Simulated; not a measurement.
Results of a calculation; reference values are marked as such.
Species: Np2+. Configuration: [Rn] 5f4 7p1 (not the ground configuration). Code: a radial shooting solver on a logarithmic mesh with Libxc functionals. Model: scalar-relativistic Kohn-Sham, LDA (Slater exchange, Perdew-Wang correlation), spin-polarised, spherical densities, finite nucleus; open shells are filled with parallel spins first (spin-orbit coupling, left out, can overturn this in heavy ions); Fermi nuclear charge, rms radius 5.7436 fm.

X-ray form factor f0, the Fourier transform of the density (f0(0) = 91):

sin(theta)/lambda (1/angstrom),f0 (electrons)
0.05,89.743
0.1,86.599
0.15,82.569
0.2,78.190
0.25,73.750
0.3,69.494
0.4,62.041
0.5,55.939
0.6,50.771
0.8,42.337
1,35.881
1.25,29.668
1.5,24.727
2,17.904

The calculation behind this took 0.3 s of wall time on one thread (processor not recorded).
